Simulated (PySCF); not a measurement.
**Where the electron goes**

Compound: C8H6.
Cartesian coordinates in Å at the PBE0-D3(BJ)/def2-SVP level; atoms count from 1:
```
atom  x, y, z in Å
C1     3.3525    1.8214    2.8583
C2     2.6020    1.6613    1.9140
C3     1.7553    1.4806    0.8500
C4     1.0052    1.3241   -0.0956
C5     0.1037    1.1354   -1.2280
C6    -0.7276   -0.0641   -1.1230
C7    -1.4117   -1.0584   -1.0282
C8    -2.2315   -2.2534   -0.9137
H9     4.0155    1.9628    3.6913
H10   -0.5402    2.0284   -1.3254
H11    0.6997    1.0966   -2.1580
H12   -1.6978   -3.0457   -0.3664
H13   -2.4960   -2.6501   -1.9061
H14   -3.1677   -2.0436   -0.3736
```

Computed with PySCF 2.14.0, density-fitted response routines, TDDFT CAM-B3LYP/def2-SVPD, vertical, gas phase, core orbitals frozen in the response.

Kohn–Sham orbitals with the atoms that hold most of them (Löwdin shares over 4%, at most four atoms; ? is withheld):

| orbital | ε (eV) | atoms |
| --- | --- | --- |
| LUMO+2 | 1.18 | C8 15%, C7 14%, C6 13%, C5 12% |
| LUMO+1 | 0.51 | C1 24%, C2 21%, C4 20%, C3 16% |
| LUMO | ? | C1 23%, C2 20%, C4 19%, C3 16% |
| HOMO | -8.40 | ? |
| HOMO-1 | -8.49 | ? |
| HOMO-2 | -9.00 | C6 33%, C7 31%, C8 7%, C1 5% |
| HOMO-3 | -9.07 | C6 34%, C7 32%, C5 7%, C8 7% |

(1) Which atoms hold the HOMO-1, and with what shares?

(2) Which atoms hold the HOMO, and with what shares?

(3) What is the LUMO energy, and the HOMO–LUMO gap?

## Answers

(1) C4 (bonded to 2 C) 22%; C1 (bonded to C and H) 22%; C3 (bonded to 2 C) 19%; C2 (bonded to 2 C) 17%.

(2) C4 (bonded to 2 C) 20%; C1 (bonded to C and H) 20%; C3 (bonded to 2 C) 18%; C2 (bonded to 2 C) 16%.

(3) ε(LUMO) = 0.44 eV; the gap is 8.84 eV (0.3248 hartree).

**Question.** The HOMO–LUMO gap is 8.84 eV. Where does the response calculation put the lowest singlet, and from which orbitals?

**Answer.** S1 is at 4.68 eV (f = 0.0000), 4.16 eV below the gap, made of HOMO→LUMO (61%), HOMO-1→LUMO+1 (24%). 

Next come S2 at 4.89 eV (f 0.0006), HOMO-1→LUMO (45%), HOMO→LUMO+1 (43%); S3 at 4.91 eV (f 0.0002), HOMO-1→LUMO+1 (66%), HOMO→LUMO (23%); S4 at 6.37 eV (f 0.0002), HOMO-2→LUMO (34%), HOMO-2→LUMO+6 (22%), HOMO→LUMO+6 (8%); S5 at 6.63 eV (f 0.079), HOMO-3→LUMO (30%), HOMO-2→LUMO+5 (20%), HOMO-3→LUMO+6 (11%).

Löwdin shares depend on the basis, the more so with diffuse functions.

Run time: the TDDFT CAM-B3LYP/def2-SVPD run behind this (14 atoms in its input) took 53 s of wall time on one thread (processor not recorded).
